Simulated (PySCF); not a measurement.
**[W(CN)(CO)5]-, [C6NO5W]-: shieldings with and without spin–orbit coupling**

Cartesian coordinates in Å; atom numbers follow the order of the lines, from 1:
```xyz
13

W     0.0047   -0.0036   -0.0639
C    -0.0191   -0.0136    2.1437
N    -0.0353   -0.0179    3.3117
C     0.0244    0.0051   -2.0810
O     0.0351    0.0101   -3.2415
C     2.0614   -0.0006    0.0020
O     3.2114    0.0017    0.0301
C    -2.0528   -0.0071   -0.0404
O    -3.2031   -0.0098   -0.0392
C    -0.0016    2.0529   -0.0031
O    -0.0078    3.2029    0.0248
C     0.0063   -2.0609   -0.0201
O     0.0072   -3.2111   -0.0010
```

Total charge -1.

[PySCF integrals, density fitting: GIAO shieldings; PBE0/pcSseg-1 (x2c-TZVPall-2c with s functions decontracted on W), isolated molecule, finite nuclei, PBE0-D3(BJ)/def2-SVP geometry]

Equivalent atoms are averaged.

Isotropic shieldings, SFX2C-1e:
```
        atoms  σ (ppm)
           W1     4857
           O5    -60.1
O7/O9/O11/O13    -65.9
           N3    -93.0
           C2     42.0
           C4    -36.3
C6/C8/C10/C12    -34.7
```

Question: Give the shieldings of the two-component calculation and the changes.

Answer: 
```tsv
atoms	place against the nearest atom past Zn	spin change	σ, full (ppm)
W1	itself	+3541	8398
O5	2 bonds away	-2.7	-62.8
O7/O9/O11/O13	2 bonds away	-1.7	-67.6
N3	2 bonds away	-0.4	-93.4
C2	bonded	+11.5	53.6
C4	bonded	+10.1	-26.2
C6/C8/C10/C12	bonded	+9.0	-25.7
```

Spin change: spin–orbit X2C less spin-free X2C; at a heavy nucleus it also holds the spin-dependent field terms, which shield all compounds of the element alike (a few ppm at F already). Among H and C the largest spin change is at C2 (bonded): shielded by 11.5 ppm, so its chemical shift falls against a spin-free estimate.

Question: How much does spin–orbit coupling lower the total energy, and what happens to the HOMO–LUMO gap?

Answer: With screened-nuclear spin–orbit coupling the energy falls by 323.3 eV, nearly all of it in the cores of the heavy atoms; the gap goes from 4.64 to 4.55 eV.

Run times: of two timed runs behind this (inputs of 13 atoms), the shorter took 4.1 min of wall time and the longer 17 min, on one thread of Arm Neoverse V2. The hosts were shared with other jobs, which can slow a run.
